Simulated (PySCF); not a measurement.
## Steps of a relaxation of [Yb(COT)2]−

[Yb(COT)2]− (singlet in the valence; each metal's 4f electrons, 13 of them, lie in its core potential, out of spins and levels). PySCF 2.14.0, RKS TPSS, Yb lcecp-1-SVP with ECP59, C def2-SVP, H def2-SVP; non-relativistic Hamiltonian with scalar-relativistic core potentials where named; density fitting; no spin-orbit coupling. Origin of the start: template. Columns: position (Å) and force (eV/Å). Energies are counted from the last step; some of the 10 steps are shown. Forces carry noise of the integration grid, about 0.01 to 0.03 eV/Å.

Run from Python with OMP_NUM_THREADS=8. Where DIIS fails, smearing, a level shift and second-order steps follow.
It took 5 min on 8 threads of Arm Neoverse V2, with other jobs on the host, from the converged density of the start.

```xyz
33
step 0  E = 0.962 eV
Yb    0.0000    0.0000    0.0000     0.00    0.00    0.00
C     1.7870    0.4788    1.7074     0.16    0.04    0.69
C     0.9250    1.6021    1.7074     0.08    0.14    0.69
C    -0.4788    1.7870    1.7074    -0.04    0.16    0.69
C    -1.6021    0.9250    1.7074    -0.14    0.08    0.69
C    -1.7870   -0.4788    1.7074    -0.16   -0.04    0.69
C    -0.9250   -1.6021    1.7074    -0.08   -0.14    0.69
C     0.4788   -1.7870    1.7074     0.04   -0.16    0.69
C     1.6021   -0.9250    1.7074     0.14   -0.08    0.69
H     2.8398    0.7609    1.7574     0.19    0.05   -0.28
H     1.4700    2.5461    1.7574     0.10    0.17   -0.28
H    -0.7609    2.8398    1.7574    -0.05    0.19   -0.28
H    -2.5461    1.4700    1.7574    -0.17    0.10   -0.28
H    -2.8398   -0.7609    1.7574    -0.19   -0.05   -0.28
H    -1.4700   -2.5461    1.7574    -0.10   -0.17   -0.28
H     0.7609   -2.8398    1.7574     0.05   -0.19   -0.28
H     2.5461   -1.4700    1.7574     0.17   -0.10   -0.28
C     1.7870   -0.4788   -1.7074     0.16   -0.04   -0.69
C     0.9250   -1.6021   -1.7074     0.08   -0.14   -0.69
C    -0.4788   -1.7870   -1.7074    -0.04   -0.16   -0.69
C    -1.6021   -0.9250   -1.7074    -0.14   -0.08   -0.69
C    -1.7870    0.4788   -1.7074    -0.16    0.04   -0.69
C    -0.9250    1.6021   -1.7074    -0.08    0.14   -0.69
C     0.4788    1.7870   -1.7074     0.04    0.16   -0.69
C     1.6021    0.9250   -1.7074     0.14    0.08   -0.69
H     2.8398   -0.7609   -1.7574     0.19   -0.05    0.28
H     1.4700   -2.5461   -1.7574     0.10   -0.17    0.28
H    -0.7609   -2.8398   -1.7574    -0.05   -0.19    0.28
H    -2.5461   -1.4700   -1.7574    -0.17   -0.10    0.28
H    -2.8398    0.7609   -1.7574    -0.19    0.05    0.28
H    -1.4700    2.5461   -1.7574    -0.10    0.17    0.28
H     0.7609    2.8398   -1.7574     0.05    0.19    0.28
H     2.5461    1.4700   -1.7574     0.17    0.10    0.28
```

```xyz
33
step 3  E = 0.059 eV
Yb    0.0000    0.0000    0.0000     0.00    0.00    0.00
C     1.8000    0.4832    1.8293     0.04    0.01    0.06
C     0.9312    1.6144    1.8293     0.02    0.04    0.06
C    -0.4832    1.8000    1.8293    -0.01    0.04    0.06
C    -1.6144    0.9312    1.8293    -0.04    0.02    0.06
C    -1.8000   -0.4832    1.8293    -0.04   -0.01    0.06
C    -0.9312   -1.6144    1.8293    -0.02   -0.04    0.06
C     0.4832   -1.8000    1.8293     0.01   -0.04    0.06
C     1.6144   -0.9312    1.8293     0.04   -0.02    0.06
H     2.8556    0.7662    1.6929    -0.13   -0.03    0.04
H     1.4774    2.5610    1.6929    -0.07   -0.12    0.04
H    -0.7662    2.8556    1.6929     0.03   -0.13    0.04
H    -2.5610    1.4774    1.6929     0.12   -0.07    0.04
H    -2.8556   -0.7662    1.6929     0.13    0.03    0.04
H    -1.4774   -2.5610    1.6929     0.07    0.12    0.04
H     0.7662   -2.8556    1.6929    -0.03    0.13    0.04
H     2.5610   -1.4774    1.6929    -0.12    0.07    0.04
C     1.8000   -0.4832   -1.8293     0.04   -0.01   -0.06
C     0.9312   -1.6144   -1.8293     0.02   -0.04   -0.06
C    -0.4832   -1.8000   -1.8293    -0.01   -0.04   -0.06
C    -1.6144   -0.9312   -1.8293    -0.04   -0.02   -0.06
C    -1.8000    0.4832   -1.8293    -0.04    0.01   -0.06
C    -0.9312    1.6144   -1.8293    -0.02    0.04   -0.06
C     0.4832    1.8000   -1.8293     0.01    0.04   -0.06
C     1.6144    0.9312   -1.8293     0.04    0.02   -0.06
H     2.8556   -0.7662   -1.6929    -0.13    0.03   -0.04
H     1.4774   -2.5610   -1.6929    -0.07    0.12   -0.04
H    -0.7662   -2.8556   -1.6929     0.03    0.13   -0.04
H    -2.5610   -1.4774   -1.6929     0.12    0.07   -0.04
H    -2.8556    0.7662   -1.6929     0.13   -0.03   -0.04
H    -1.4774    2.5610   -1.6929     0.07   -0.12   -0.04
H     0.7662    2.8556   -1.6929    -0.03   -0.13   -0.04
H     2.5610    1.4774   -1.6929    -0.12   -0.07   -0.04
```

```xyz
33
step 6  E = 0.006 eV
Yb    0.0000    0.0000    0.0000     0.00    0.00    0.00
C     1.7937    0.4817    1.8826    -0.01    0.00   -0.01
C     0.9277    1.6090    1.8826    -0.01   -0.01   -0.01
C    -0.4817    1.7937    1.8826     0.00   -0.01   -0.01
C    -1.6090    0.9277    1.8826     0.01   -0.01   -0.01
C    -1.7937   -0.4817    1.8826     0.01    0.00   -0.01
C    -0.9277   -1.6090    1.8826     0.01    0.01   -0.01
C     0.4817   -1.7937    1.8826     0.00    0.01   -0.01
C     1.6090   -0.9277    1.8826    -0.01    0.01   -0.01
H     2.8443    0.7639    1.7520     0.07    0.02    0.02
H     1.4711    2.5513    1.7520     0.03    0.06    0.02
H    -0.7639    2.8443    1.7520    -0.02    0.07    0.02
H    -2.5513    1.4711    1.7520    -0.06    0.03    0.02
H    -2.8443   -0.7639    1.7520    -0.07   -0.02    0.02
H    -1.4711   -2.5513    1.7520    -0.03   -0.06    0.02
H     0.7639   -2.8443    1.7520     0.02   -0.07    0.02
H     2.5513   -1.4711    1.7520     0.06   -0.03    0.02
C     1.7937   -0.4817   -1.8826    -0.01    0.00    0.01
C     0.9277   -1.6090   -1.8826    -0.01    0.01    0.01
C    -0.4817   -1.7937   -1.8826     0.00    0.01    0.01
C    -1.6090   -0.9277   -1.8826     0.01    0.01    0.01
C    -1.7937    0.4817   -1.8826     0.01    0.00    0.01
C    -0.9277    1.6090   -1.8826     0.01   -0.01    0.01
C     0.4817    1.7937   -1.8826     0.00   -0.01    0.01
C     1.6090    0.9277   -1.8826    -0.01   -0.01    0.01
H     2.8443   -0.7639   -1.7520     0.07   -0.02   -0.02
H     1.4711   -2.5513   -1.7520     0.03   -0.06   -0.02
H    -0.7639   -2.8443   -1.7520    -0.02   -0.07   -0.02
H    -2.5513   -1.4711   -1.7520    -0.06   -0.03   -0.02
H    -2.8443    0.7639   -1.7520    -0.07    0.02   -0.02
H    -1.4711    2.5513   -1.7520    -0.03    0.06   -0.02
H     0.7639    2.8443   -1.7520     0.02    0.07   -0.02
H     2.5513    1.4711   -1.7520     0.06    0.03   -0.02
```

Question: Where does the relaxation end?

Answer: It converges at step 9 in D8:
```xyz
33
step 9  E = 0
Yb    0.0000    0.0000    0.0000
C     1.7950    0.4823    1.8916
C     0.9283    1.6103    1.8916
C    -0.4823    1.7950    1.8916
C    -1.6103    0.9283    1.8916
C    -1.7950   -0.4823    1.8916
C    -0.9283   -1.6103    1.8916
C     0.4823   -1.7950    1.8916
C     1.6103   -0.9283    1.8916
H     2.8493    0.7654    1.7788
H     1.4735    2.5560    1.7788
H    -0.7654    2.8493    1.7788
H    -2.5560    1.4735    1.7788
H    -2.8493   -0.7654    1.7788
H    -1.4735   -2.5560    1.7788
H     0.7654   -2.8493    1.7788
H     2.5560   -1.4735    1.7788
C     1.7950   -0.4823   -1.8916
C     0.9283   -1.6103   -1.8916
C    -0.4823   -1.7950   -1.8916
C    -1.6103   -0.9283   -1.8916
C    -1.7950    0.4823   -1.8916
C    -0.9283    1.6103   -1.8916
C     0.4823    1.7950   -1.8916
C     1.6103    0.9283   -1.8916
H     2.8493   -0.7654   -1.7788
H     1.4735   -2.5560   -1.7788
H    -0.7654   -2.8493   -1.7788
H    -2.5560   -1.4735   -1.7788
H    -2.8493    0.7654   -1.7788
H    -1.4735    2.5560   -1.7788
H     0.7654    2.8493   -1.7788
H     2.5560    1.4735   -1.7788
```

Question: How did the contacts change?

Answer: 
| contact | start (Å) | end (Å) |
| --- | --- | --- |
| Yb1–C2 (COT) | 2.517 | 2.652 |
| Yb1–C18 (COT) | 2.517 | 2.652 |


No frequency check is given that shows the relaxed geometry to be a minimum. An lcecp potential fixes the number of 4f electrons, so in runs with it no electron can move into or out of that shell.
